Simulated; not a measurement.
The numbers below are computed, except where a source is named.
Species: Cm III. Configuration: [Rn] 5f7 7d1 (not the ground configuration).

Code: a radial shooting solver on a logarithmic mesh with Libxc functionals. Model: Dirac Kohn-Sham, PBEsol, spin-unpolarised, spherical densities, point nucleus; open shells fill j = l - 1/2 first.

Energy parts (hartree):
total: -31357.9401
kinetic: 39488.5524
electron-nucleus: -81881.9197
Hartree: 11545.9227
exchange-correlation: -510.4955

Orbitals (lengths in bohr, moments of r in powers of bohr; <r^-3> diverges for s and p1/2):
orbital  occ.  eigenvalue (hartree)  <r^-3>   <1/r>
1s1/2       2             -4726.710       -   133.3
2s1/2       2             -897.8959       -   34.00
2p1/2       2             -866.6999       -   33.85
2p3/2       4             -692.4273   41280   23.94
3s1/2       2             -230.3038       -   12.29
3p1/2       2             -216.1834       -   12.17
3p3/2       4             -175.5760   10430   9.544
3d3/2       4             -153.7149    1865   9.449
3d5/2       6             -145.6890    1398   8.945
4s1/2       2             -60.70229       -   5.271
4p1/2       2             -54.27522       -   5.152
4p3/2       4             -43.45707    2818   4.249
4d3/2       4             -33.38030   477.3   4.075
4d5/2       6             -31.42274   347.7   3.897
4f5/2       6             -18.15011   88.17   3.647
4f7/2       8             -17.62156   82.04   3.580
5s1/2       2             -14.34723       -   2.370
5p1/2       2             -11.77380       -   2.255
5p3/2       4              -9.07536   699.5   1.914
5d3/2       4              -5.33263   99.96   1.694
5d5/2       6              -4.93066   71.59   1.625
6s1/2       2              -2.73245       -  0.9981
6p1/2       2              -1.96955       -  0.8883
6p3/2       4              -1.52316   110.4  0.7484
5f5/2       6              -0.94692   9.114   1.112
5f7/2       1              -0.89514   8.236   1.082
7d3/2       1              -0.28162   1.545  0.2116
7d5/2       0              -0.27527   1.173  0.2087

The highest occupied level is 7d3/2 at -7.663 eV. Summed over all electrons, <r^2> = 89.63 bohr^2, which gives a Langevin (diamagnetic) susceptibility term of -71 x 10^-6 cm^3/mol. The density falls to 0.001 e/bohr^3 at r = 3.55 bohr.

Cost: the calculation behind this took 0.24 s on one thread of Arm Neoverse V2. The host was shared with other jobs, which can slow a run.
